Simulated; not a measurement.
Species: GeH, charge 0, doublet. GeH (SMILES [GeH], doublet).
B3LYP-D3(BJ)/def2-TZVP minimum from the program:
```xyz
2

Ge     0.0000     0.0000    -0.0487
H      0.0000     0.0000     1.5577
```
Charge 0, spin multiplicity 2.

Quantity: atomisation energy (electronic, to ground-state atoms), in kcal/mol. UHF or UKS for unpaired electrons; spin-orbit terms are left out. Cores are frozen in correlated methods (noble-gas shells, and filled d and f shells in the p block). No relativity. CBS(X,Y): correlation extrapolated as X^-3, Hartree-Fock from the larger set (Q,5: extrapolated as (X+1)exp(-9√X)). A bracket is a step between two methods taken in the basis named. For partners of very few electrons the exact lower level stands in for a higher one.

CCSD(T)/CBS(cc-pVQZ,cc-pV5Z) + [CCSDT(Q) - CCSD(T)]/cc-pV5Z + [CCSDTQ - CCSDT(Q)]/cc-pVTZ gives 67.9 kcal/mol.

Question: What does PBE/def2-TZVPD give here, and how do the other levels compare?

Answer: PBE gives 67.3 kcal/mol, 0.6 kcal/mol below it. Differences of the others: B3LYP/def2-TZVPD 1.7; wB97M-V/def2-TZVPD 0.6; CCSD(T)/CBS(cc-pVQZ,cc-pV5Z) -0.1 kcal/mol.
